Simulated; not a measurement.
Sn4+, 46 electrons, occupied as [Kr] 4d10.

Calculated with a radial shooting solver on a logarithmic mesh with Libxc functionals: scalar-relativistic Kohn-Sham, r2SCAN, spin-polarised, spherical densities, finite nucleus; meta-GGA in the generalised Kohn-Sham scheme; Fermi nuclear charge, rms radius 4.6519 fm.

Energy parts (eV):
total: -168016.701
kinetic: 175425.493
electron-nucleus: -404324.036
Hartree: 65352.331
exchange-correlation: -4470.489

Orbitals (lengths in bohr, moments of r in powers of bohr; <r^-3> diverges for s and p1/2):
[
 {"orbital": "1s", "occ.": "2", "eigenvalue (eV)": "-29110.14", "<1/r>": "53.08", "<r^-3>": "-"},
 {"orbital": "2s", "occ.": "2", "eigenvalue (eV)": "-4446.218", "<1/r>": "12.13", "<r^-3>": "-"},
 {"orbital": "2p", "occ.": "6", "eigenvalue (eV)": "-3992.765", "<1/r>": "11.65", "<r^-3>": "4697"},
 {"orbital": "3s", "occ.": "2", "eigenvalue (eV)": "-898.5529", "<1/r>": "4.316", "<r^-3>": "-"},
 {"orbital": "3p", "occ.": "6", "eigenvalue (eV)": "-749.2830", "<1/r>": "4.103", "<r^-3>": "873.2"},
 {"orbital": "3d", "occ.": "10", "eigenvalue (eV)": "-519.9420", "<1/r>": "3.864", "<r^-3>": "119.5"},
 {"orbital": "4s", "occ.": "2", "eigenvalue (eV)": "-179.7375", "<1/r>": "1.686", "<r^-3>": "-"},
 {"orbital": "4p", "occ.": "6", "eigenvalue (eV)": "-134.4388", "<1/r>": "1.534", "<r^-3>": "154.7"},
 {"orbital": "4d", "occ.": "10", "eigenvalue (eV)": "-68.2521", "<1/r>": "1.241", "<r^-3>": "15.05"},
 {"orbital": "5s", "occ.": "0", "eigenvalue (eV)": "-45.1804", "<1/r>": "0.6418", "<r^-3>": "-"},
 {"orbital": "5p", "occ.": "0", "eigenvalue (eV)": "-34.9018", "<1/r>": "0.5483", "<r^-3>": "21.24"}
]

The highest occupied level is 4d at -68.252 eV. Summed over all electrons, <r^2> = 22.54 bohr^2, which gives a Langevin (diamagnetic) susceptibility term of -17.9 x 10^-6 cm^3/mol. For comparison, the ionisation energy in NIST's Atomic Spectra Database is 77.03 eV (measured). In exact Kohn-Sham theory the highest level is minus the ionisation energy, but local and semilocal functionals leave it too shallow, through self-interaction and a potential that decays too fast; potentials with the right tail come closer. The electron density at the nucleus is 1.964e+05 e/bohr^3 (large components only).

The run behind this took 0.25 s (wall time) on one thread (processor not recorded).
